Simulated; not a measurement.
Values are calculated unless marked as measured or tabulated.
Exchange energies: the exact (Fock) value of the Kohn-Sham orbitals and density-functional approximations, in hartree. Species: Ca2+ [Ar]; Am22+ [Xe] 4f14 5d5; As4+ [Ar] 3d10 4s1; In2+ [Kr] 4d10 5s1. Code: a radial shooting solver on a logarithmic mesh with Libxc functionals. Model: non-relativistic Kohn-Sham, exchange-only PBE, spin-polarised, spherical densities, point nucleus. Every spin shell is full or empty, so the densities are truly spherical. Functionals are evaluated on that one density, not self-consistently.

| functional | Ca2+ | Am22+ | As4+ | In2+ |
|---|---|---|---|---|
| exact | -34.9157 | -435.732 | -80.1587 | -153.319 |
| LDA | -32.320 | -419.57 | -75.586 | -145.80 |
| B88 | -34.905 | -435.73 | -80.285 | -153.36 |
| RPBE | -34.887 | -434.51 | -80.128 | -152.97 |
| PW91 | -34.868 | -435.60 | -80.237 | -153.30 |
| WC | -34.398 | -432.82 | -79.405 | -151.98 |
| APBE | -35.093 | -436.41 | -80.587 | -153.80 |
| TPSS | -34.964 | -433.49 | -80.180 | -152.90 |
| revTPSS | -34.717 | -431.59 | -79.603 | -151.92 |
| SCAN | -35.019 | -435.68 | -80.393 | -153.59 |
| MVS | -34.855 | -435.80 | -80.224 | -153.44 |

Cost: 4 timed runs behind this took 0.19 to 0.38 s of wall time each, on one thread (processor not recorded).
